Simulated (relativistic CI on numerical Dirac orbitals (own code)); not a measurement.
# What each ingredient does to the levels of Lv XCV

Base calculation: Dirac-Coulomb-Breit CI, orbitals from a KLI potential per configuration, model QED (radiative potential, 1s self-energy scaled to tabulated hydrogen-like ionisation energies up to Z = 110 and extrapolated), unscaled Slater integrals.

Configurations in the expansion (outside the closed core [Ne]): 3s2 3p6 3d4, 3s2 3p5 3d5, 3s2 3p4 3d6, 3s 3p6 3d5, 3p6 3d6, 3s2 3p6 3d3 4s, 3s 3p5 3d6, 3s2 3p6 3d3 4p, 3s2 3p6 3d3 4d, 3s2 3p5 3d4 4s, 3s2 3p6 3d3 4f, 3s2 3p6 3d2 4s2, 3s2 3p6 3d2 4s 4p, 3s2 3p6 3d2 4s 4d, 3s2 3p5 3d3 4s2, 3s2 3p6 3d3 5s. Levels of other configurations are missing.

Variants: (1) Breit term removed; (2) only the first configuration. Shifts of the energy above 3s2 3p6 3d4 3P_0, in eV, for the lowest level and the first level of each name with at least 55 % of one term (blank where a level changes its place among those of its configuration and J or its character, or is not in the variant):

```tsv
Level	Base	Δ(1)	Δ(2)
3s2 3p6 3d4 3P_0	0.00	0.00	0.00
3s2 3p6 3d4 5D_2	1165.26	+20.60	-2.13
3s2 3p6 3d4 5D_0	1168.29	+18.72	-1.56
3s2 3p6 3d4 3H_5	1175.11	+30.43	-2.68
3s2 3p6 3d4 1I_6	1176.80	+35.55	-2.97
3s2 3p6 3d4 3F_4	1231.73	+24.77	-1.22
3s2 3p6 3d4 1S_0	1295.97	+16.40	+1.00
3s2 3p6 3d4 3H_6	1769.56	+43.64	-3.25
3s2 3p6 3d4 3G_5	1771.87	+39.63	-2.80
3s2 3p5 3d5 3P°_0	1797.41	+22.50
```

At this charge energies of transitions that change n are usually good to better than 1 %, and those within a shell (Δn = 0) to a few per cent.

Ionisation energy from the two ground configurations alone: base 15384 eV; Breit term removed 15410.9 eV.

LS names give the leading component of a level, which can be under half, so a name can repeat, a term be missing and a line seem to break the LS rules.

Cost: 3 timed runs behind this needed 0.06 to 1.3 s of wall time each, on one thread (processor not recorded).
